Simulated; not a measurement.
Q: Species: U V. Configuration: [Xe] 4f14 5d10 5f2 6p6 6f2 (not the ground configuration). Calculated with a radial shooting solver on a logarithmic mesh with Libxc functionals: Dirac Kohn-Sham, Wu-Cohen GGA, spin-unpolarised, spherical densities, finite nucleus; open shells fill j = l - 1/2 first; Fermi nuclear charge, rms radius 5.8571 fm. Some entries of the table are withheld. Estimate them.

orbital  occ.  eigenvalue (hartree)  <r^2> (bohr^2)  r(max) (bohr)
1s1/2       2             -4251.616             (1)       0.008132
2s1/2       2             -795.7525        0.003861        0.04858
2p1/2       2             -768.3199        0.002657        0.03464
2p3/2       4             -627.6814        0.003822        0.04357
3s1/2       2             -202.3798         0.02497         0.1371
3p1/2       2             -189.6999         0.02241         0.1268
3p3/2       4             -157.2997         0.02853         0.1446
3d3/2       4             -136.8664         0.02141         0.1112
3d5/2       6             -130.2898         0.02304         0.1159
4s1/2       2             -53.05098          0.1159         0.3051
4p1/2       2             -47.29901          0.1155         0.3009
4p3/2       4             -38.84964          0.1430         0.3354
4d3/2       4             -29.59370          0.1425         0.3231
4d5/2       6             -28.03894          0.1513         0.3331
4f5/2       6             -15.87682          0.1451            (2)
4f7/2       8             -15.47172          0.1495            (3)
5s1/2       2             -13.32223          0.4977         0.6342
5p1/2       2             -11.08004             (4)         0.6523
5p3/2       4              -9.07092             (5)         0.7239
5d3/2       4              -5.75782          0.8399         0.7820
5d5/2       6              -5.45597          0.8926         0.8052
6s1/2       0              -3.53819           2.217          1.325
6p1/2       2              -2.83378           2.638          1.428
6p3/2       4              -2.42802           3.252          1.589
5f5/2       2              -1.96254           1.795          1.013
5f7/2       0              -1.92231           1.853          1.029
6d3/2       0              -1.51781           5.089          1.930
6d5/2       0              -1.46887           5.379          1.986
6f5/2       2              -0.72025           14.22          3.302
6f7/2       0              -0.71475           14.47          3.338

A: 
(1) 1s1/2 <r^2> (bohr^2): 0.0002622
(2) 4f5/2 r(max) (bohr): 0.2834
(3) 4f7/2 r(max) (bohr): 0.2877
(4) 5p1/2 <r^2> (bohr^2): 0.5401
(5) 5p3/2 <r^2> (bohr^2): 0.6678

Run time: the calculation behind this took 0.25 s on one thread (processor not recorded).
